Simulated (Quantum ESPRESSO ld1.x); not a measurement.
The numbers below are computed, except where a source is named.
Valence configurations of the berkelium ion Bk2+ (all share [Rn]). Level of theory: Dirac Kohn-Sham, PBEsol, spin-unpolarised, spherical densities, point nucleus; open shells fill j = l - 1/2 first (ld1.x of Quantum ESPRESSO 7.5). Energies are relative to 5f9; eigenvalues in eV.

valence          E (eV)  e(5f5/2)  e(5f7/2)  e(6d3/2)  e(7p1/2)  e(7s1/2)
5f9               0.000   -18.038   -16.579         -         -         -
5f8.5 7s0.5       1.208   -20.762   -19.255         -         -   -15.946
5f8 7s1           3.332   -23.632   -22.076         -         -   -16.865
5f8 7p1           7.797   -24.629   -23.069         -   -12.990         -
5f8 6d1           4.197   -21.819   -20.271   -14.894         -         -
5f7 7p2          20.397   -31.623   -29.961         -   -14.737         -
5f7 7s2          10.619   -29.722   -28.066         -         -   -18.608
5f8 6d0.5 7p0.5   5.920   -23.217   -21.663   -15.898   -12.296         -

NIST lists [Rn] 5f9 as the ground configuration; this level of theory agrees among the configurations tried. The energies are those of spherical spin-averaged densities, not of single terms.

Cost: 8 timed runs behind this took 0.94 to 1.3 s of wall time each (median 0.99 s), on one thread (processor not recorded).
